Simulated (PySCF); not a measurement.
Unknowns

Computational details: geometry from GFN2-xTB, GIAO PBE0/pcSseg-1 shieldings, in PySCF (one conformer, non-relativistic Hamiltonian, one averaged value for each set of equivalent atoms, no solvent model).

References, each an isolated molecule treated in the same way: TMS for ¹H (31.72 ppm) and ¹³C (186.93 ppm). Splittings of carbon signals by F and P are missing where no couplings were computed. Where no couplings were computed, multiplicities follow the n + 1 count of equivalent neighbours, and m marks all less simple cases (inequivalent or close neighbours, rings, F or P nearby). Acid and N–H amide carbonyl carbons lie up to 10 ppm further downfield in solution (hydrogen bonding). Shifts are as computed. Against solution values, carbons near 30 ppm lie about +3 ppm off and those near 130 ppm about +5 ppm. Of 1309 compounds with measured shifts, 239 miss one by over three times the rms of a fit or turn the order of signals round; such compounds aren't used in these exercises. OH and NH positions are gas-phase values without hydrogen bonding to other molecules.

Q: C4H11NO3Si2. ¹H NMR (500 MHz, computed): δ 5.17 (s, 3H), 4.57 (m, 1H), 4.02 (m, 1H), 2.32 (m, 1H), 2.01 (m, 1H), 1.19 (m, 1H), 0.74 (m, 1H), 0.68 (br s, 2H). ¹³C{¹H} NMR (computed): δ 174.9, 66.0, 30.7, 20.6. Give a structure.

A: `InChI=1S/C4H11NO3Si2/c5-10(8-9)2-1-7-4(6)3-10/h1-3,5H2,9H3/t10-/m1/s1`. Rings plus π bonds: 2 (1 ring in the answer). 4 carbon signals for 4 carbons: no two carbons are equivalent. Carbon types of the structure: 1 × C, 3 × CH2, leaving 5 H on heteroatoms. δC 174.9: ester carbonyl carbon; lone-pair donation from the attached heteroatom keeps it upfield of a ketone carbonyl. δC 66.0: sp3 CH2 bonded to O; deshielded by the electronegative neighbour. δC 30.7: sp3 CH2 bonded to Si, α to a carbonyl; α to the electron-withdrawing carbonyl group. δH 4.57, 4.02: hydrogen on an sp3 CH2 bonded to O; its carbon carries O, which withdraws density.

This is the structure that produced the data.

Q: C7H13NOSi. ¹H NMR (300 MHz, computed): δ 10.11 (s, 1H), 4.16 (s, 3H), 1.40 (s, 9H). ¹³C{¹H} NMR (computed): δ 203.3 (CH), 124.3 (C), 53.3 (C), 37.5 (C), 29.5 (CH3). Identify the compound.

A: `CC(C)(C)[C@]([SiH3])(C#N)C=O`. The formula gives 3 degrees of unsaturation (no ring in the answer). 5 carbon signals for 7 carbons: some carbons are equivalent by symmetry or fast rotation. Carbon types of the structure: 3 × C, 1 × CH, 3 × CH3, leaving 3 H on heteroatoms. δC 203.3: aldehyde carbonyl carbon; low-lying n→π* states of the double bond to the heteroatom give a large paramagnetic term (-262 ppm). δC 124.3: nitrile carbon; C≡N carbons fall here, among the sp2 signals but without a proton. δC 37.5: quaternary sp3 carbon; a saturated carbon with 4 carbon neighbours and no heteroatom attached. δH 10.11: hydrogen on an aldehyde carbonyl carbon; deshielded by the polar, anisotropic C=O bond.

This is the structure that produced the data.

Q: C4H9FO3Si. ¹H NMR (400 MHz, computed): δ 6.45 (br s, 1H), 5.26 (m, 1H), 4.83 (s, 3H), 4.67 (m, 1H), 1.62 (d, 3H). ¹³C{¹H} NMR (computed): δ 174.5 (C), 91.3 (CH), 73.4 (CH), 14.7 (CH3). Identify the compound.

A: `[SiH3]O[C@H](C)[C@H](F)C(=O)O`. Rings plus π bonds: 1 (no ring in the answer). 4 carbon signals for 4 carbons: no two carbons are equivalent. Carbon types of the structure: 1 × C, 2 × CH, 1 × CH3, leaving 4 H on heteroatoms. δC 174.5: carboxylic acid carbon; lone-pair donation from the attached heteroatom keeps it upfield of a ketone carbonyl. δC 91.3: sp3 CH bonded to F, α to a carbonyl; deshielded by the electronegative neighbour. δC 73.4: sp3 CH bonded to O; the inductive effect lowers its shielding. δH 5.26: hydrogen on an sp3 CH bonded to F, α to a carbonyl; its carbon carries F, an electronegative neighbour.

This is the structure that produced the data.

Time and hardware: 3 timed runs behind this (PBE0/pcSseg-1 NMR shielding; inputs of 18 to 23 atoms) needed 47 s to 2.1 min of wall time each, on one thread of Arm Neoverse V1 or Arm Neoverse V2. The hosts were shared, so the times are rough.
